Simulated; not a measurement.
The same substitution along the group F, Cl, I.

Calculated with an electronic-structure code (gas phase, PBE0-D4/def2-TZVP geometries, no zero-point term in ΔE). CCSD(T)/CBS is the MP2 limit (def2-TZVPP, def2-QZVPP) plus CCSD(T) − MP2 in def2-TZVPP, frozen cores. Functionals use def2-TZVPP. def2 core potentials past Kr. For I, Sn outer-core shells are correlated without core-valence functions, which leaves a few kJ/mol of doubt a bond. Each species was taken in one conformer, which may not be the lowest.

```csv
reaction,CCSD/CBS(def2) (kJ/mol),ωB97X-V (kJ/mol),HF/CBS(def2) (kJ/mol),PBE-D4 (kJ/mol),CCSD(T)/CBS(def2) (kJ/mol)
`[CH3][SnH2][F]` + `C[SiH2]SS` → `C[SiH2]SSC` + `[F][SnH3]`,35,27,30,24,34
`[CH3][SnH2][Cl]` + `C[SiH2]SS` → `C[SiH2]SSC` + `[Cl][SnH3]`,35,26,29,24,34
`[CH3][SnH2][I]` + `C[SiH2]SS` → `C[SiH2]SSC` + `[SnH3][I]`,34,25,28,23,33
```

Largest T1 diagnostic: 0.014, for `[F][SnH3]`.

Wall-clock times of runs on species here: PBE0-D4/def2-TZVP vibrational analysis (8 runs), 15 s to 3.6 min each. They ran on 2 to 4 threads of AMD EPYC 7R13 or Arm Neoverse V1 (where recorded), plus one NVIDIA H100 GPU for one of the runs. Some shared hosts and GPUs; development build.
